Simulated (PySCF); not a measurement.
C2H6FNSi, SMILES CN(C)[Si]F (connectivity only; charge and spin as stated), neutral, multiplicity 1. Atoms are numbered in the order given.

```xyz
11

Si    -0.8285     0.8905     0.0000
F      0.4830     1.9232     0.0000
N      0.0263    -0.6361     0.0000
C     -0.7413    -1.8699     0.0000
C      1.4687    -0.8145     0.0000
H     -0.5199    -2.4903    -0.8984
H     -0.5199    -2.4903     0.8984
H     -1.8288    -1.6433     0.0000
H      1.8037    -1.3833     0.8974
H      1.8037    -1.3833    -0.8974
H      1.9644     0.1740     0.0000
```
Charge 0, spin multiplicity 1.

Geometry optimised at PBE-D3(BJ)/def2-SVP. Other conformers were not sampled.

Calculation: HF/def2-TZVP in PySCF.

ESP charges are fitted to the potential on shells at 1.4 to 2.0 van der Waals radii. Atomic charges (e):

| atom | IAO | meta-Löwdin | Löwdin | ESP fit | Mulliken |
|---|---|---|---|---|---|
| Si1 | 0.88 | 0.78 | 0.21 | 0.00 | 0.52 |
| F2 | -0.60 | -0.57 | -0.14 | -0.20 | -0.45 |
| N3 | -0.54 | -0.45 | -0.08 | 0.30 | -0.31 |
| C4 | -0.21 | -0.15 | -0.32 | -0.47 | -0.21 |
| C5 | -0.22 | -0.15 | -0.30 | -0.17 | -0.25 |
| H6 | 0.11 | 0.08 | 0.10 | 0.13 | 0.11 |
| H7 | 0.11 | 0.08 | 0.10 | 0.13 | 0.11 |
| H8 | 0.12 | 0.09 | 0.11 | 0.12 | 0.12 |
| H9 | 0.11 | 0.08 | 0.10 | 0.05 | 0.10 |
| H10 | 0.11 | 0.08 | 0.10 | 0.05 | 0.10 |
| H11 | 0.14 | 0.12 | 0.12 | 0.07 | 0.15 |

Computed Mayer and Wiberg (Löwdin basis) orders of the bonds:
| bond | Mayer | Wiberg |
|---|---|---|
| Si1–F2 | 0.83 | 1.57 |
| Si1–N3 | 1.17 | 1.53 |
| N3–C4 | 0.94 | 1.33 |
| N3–C5 | 0.91 | 1.32 |
| C4–H6 | 0.98 | 0.93 |
| C4–H7 | 0.98 | 0.93 |
| C4–H8 | 0.98 | 0.91 |
| C5–H9 | 0.98 | 0.93 |
| C5–H10 | 0.98 | 0.93 |
| C5–H11 | 0.98 | 0.92 |
